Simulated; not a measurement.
Question: Neutral meitnerium, configuration [Rn] 5f14 6d7 7s1 7d1 (a chosen configuration; the ground configuration is not known). Calculated with a radial shooting solver on a logarithmic mesh with Libxc functionals: scalar-relativistic Kohn-Sham, PBE, spin-polarised, spherical densities, finite nucleus; open shells are filled with parallel spins first (spin-orbit coupling, left out, can overturn this in heavy ions); Fermi nuclear charge, rms radius 6.02 fm (estimated from 0.836 A^(1/3) + 0.57 fm). Some entries of the table are withheld. Estimate them.

orbital  occ.  eigenvalue (eV)  <r> (bohr)  r(max) (bohr)
1s up       1        -178475.6     0.01033       0.005670
1s down     1        -178475.5     0.01033       0.005670
2s up       1        -35848.41     0.04335        0.03618
2s down     1        -35848.31     0.04335        0.03618
2p up       3        -27459.64     0.04307        0.03305
2p down     3        -27459.56     0.04307        0.03305
3s up       1        -9532.644      0.1129         0.1043
3s down     1        -9532.606      0.1129         0.1043
3p up       3        -7284.759      0.1216         0.1119
3p down     3        -7284.721      0.1216         0.1119
3d up       5        -5837.461      0.1120        0.09254
3d down     5        -5837.395      0.1120        0.09254
4s up       1        -2678.412      0.2410         0.2311
4s down     1        -2678.331      0.2410         0.2311
4p up       3        -1950.096      0.2683         0.2564
4p down     3        -1950.021      0.2683         0.2564
4d up       5        -1398.898      0.2770         0.2590
4d down     5        -1398.809      0.2770         0.2590
4f up       7        -875.3447      0.2639         0.2189
4f down     7        -875.2606      0.2639         0.2189
5s up       1        -674.3490      0.4786         0.4625
5s down     1        -674.1612      0.4786         0.4625
5p up       3        -434.2632      0.5509         0.5265
5p down     3        -434.0974      0.5509         0.5266
5d up       5        -236.5962      0.6251         0.5807
5d down     5        -236.4281      0.6249         0.5807
6s up       1        -117.6218       1.001         0.9321
6s down     1        -116.8842      0.9973         0.9307
6p up       3         -56.6131       1.263          1.136
5f up       7         -55.4453      0.7769         0.6542
6p down     3         -55.1512       1.254          1.131
5f down     7         -55.0876      0.7736         0.6539
7s up       1              (1)       2.537          2.220
6d up       5              (2)       1.906          1.536
7s down     0              (3)       2.608          2.240
6d down     2              (4)       1.920          1.519
7p up       0          -4.5698       3.852          3.165
7p down     0          -3.3695       4.145          3.356
7d up       1          -0.8001       10.08          9.192

Answer: 
(1) 7s up eigenvalue (eV): -13.5015
(2) 6d up eigenvalue (eV): -11.9292
(3) 7s down eigenvalue (eV): -11.3656
(4) 6d down eigenvalue (eV): -9.7196

The run behind this needed 0.59 s on one thread (processor not recorded).
